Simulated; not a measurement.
A geometry optimisation was started from the structure below. B2F3 (intended: SMILES F[B]B(F)F), every atom displaced at random, sigma 0.10 A.

```xyz
5

F      2.1455    -0.2350     0.0434
B      0.9741    -0.1921     0.1279
B     -0.5935     0.0268     0.0218
F     -1.0847     1.3427     0.0777
F     -1.4414    -0.9424    -0.2708
```
Charge 0, spin multiplicity 2.

### Question
Describe the outcome of relaxing it with B3LYP (VWN5)/def2-TZVP, unrestricted.

### Answer
After 12 energy evaluations the energy has fallen by 54.7 kJ/mol and the intended bonds are there. The end point (Cs): minimum.

Final geometry:
```xyz
5

F      2.1723    -0.2687    -0.1141
B      0.9832    -0.1897     0.3887
B     -0.6001     0.0856    -0.0442
F     -1.1301     1.3008     0.0568
F     -1.4253    -0.9279    -0.2873
```

At the end point <S²> = 0.75. Bonds are judged by distance (1.2 times the sum of covalent radii, 1.32 for bridging hydrogen, 1.5 where pieces are held stiffly; atoms across a flat four-ring of two O, N, S or halogen bridges, and doubly bridged s-block atoms, are not joined).
